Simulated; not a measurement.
# Ligand exchange: InCl + C2H3I → InI + C2H3Cl

Species: InCl, singlet; C2H3I (vinyl iodide) `C=CI`, singlet; InI (indium iodide (ini)), singlet; C2H3Cl `C=CCl`, singlet. The partners trade Cl for I: In–Cl and C–I bonds give way to In–I and C–Cl.

Shapes, held fixed at every level: PBE0-D4/def2-TZVP. Programs: an electronic-structure code. The zero-point and thermal change to 298 K, harmonic and unscaled (PBE0-D4/def2-TZVP), is +1.8 kJ/mol.

```json
{"level": "r2SCAN-D4/def2-TZVPP", "kind": "meta-GGA", "ΔH(298 K) (kJ/mol)": "-13.1", "less CCSD(T)/def2-TZVPP": "-6.9", "core time (sum over the molecules)": "23 s"}
{"level": "B3LYP-D4/def2-TZVPP", "kind": "global hybrid", "ΔH(298 K) (kJ/mol)": "-11.7", "less CCSD(T)/def2-TZVPP": "-5.5", "core time (sum over the molecules)": "17 s"}
{"level": "BHLYP-D4/def2-TZVPP", "kind": "global hybrid", "ΔH(298 K) (kJ/mol)": "-16.5", "less CCSD(T)/def2-TZVPP": "-10.3", "core time (sum over the molecules)": "15 s"}
{"level": "B2PLYP/def2-TZVPP", "kind": "double hybrid", "ΔH(298 K) (kJ/mol)": "-10.6", "less CCSD(T)/def2-TZVPP": "-4.4", "core time (sum over the molecules)": "26 s"}
{"level": "MP2/def2-SVP", "kind": "perturbation theory", "ΔH(298 K) (kJ/mol)": "-24.4", "less CCSD(T)/def2-TZVPP": "-18.2", "core time (sum over the molecules)": "–"}
{"level": "MP2/def2-TZVPP", "kind": "perturbation theory", "ΔH(298 K) (kJ/mol)": "-7.9", "less CCSD(T)/def2-TZVPP": "-1.7", "core time (sum over the molecules)": "–"}
{"level": "CCSD(T)/def2-TZVPP", "kind": "coupled cluster or CI", "ΔH(298 K) (kJ/mol)": "-6.2", "less CCSD(T)/def2-TZVPP": "0.0", "core time (sum over the molecules)": "2.2 min"}
```

The highest level, CCSD(T)/def2-TZVPP, gives ΔH(298 K) = -6.2 kJ/mol; the levels span -24.4 to -6.2. The column of differences is taken from that level and isn't an error. No measured value is set beside it here. For atoms past krypton def2 sets carry core potentials with scalar relativity. Correlated rows may include outer-core shells of I, In, which these sets cover unevenly. Core time is wall time times threads, on shared x86 and Arm servers, and rough.

Cost: 28 timed runs behind this (inputs of 2 to 6 atoms) needed 0.35 to 34 s of wall time each (median 1.6 s), on 2 to 4 threads of various AMD EPYC, Arm Neoverse and Intel Xeon processors. Of these: CCSD(T)/def2-SVP single point (4 runs), 0.35 to 1.3 s each; BHLYP-D4/def2-TZVPP single point (4 runs), 0.6 to 1.5 s each; B3LYP-D4/def2-TZVPP single point (4 runs), 0.85 to 1.9 s each; r2SCAN-D4/def2-TZVPP single point (4 runs), 0.9 to 2.4 s each; CCSD(T)/def2-TZVPP single point (4 runs), 3.2 to 23 s each; PBE0-D4/def2-TZVP vibrational analysis (4 runs), 11 to 34 s each. This isn't a like-for-like benchmark. The hosts were shared with other jobs. The program was a development build.
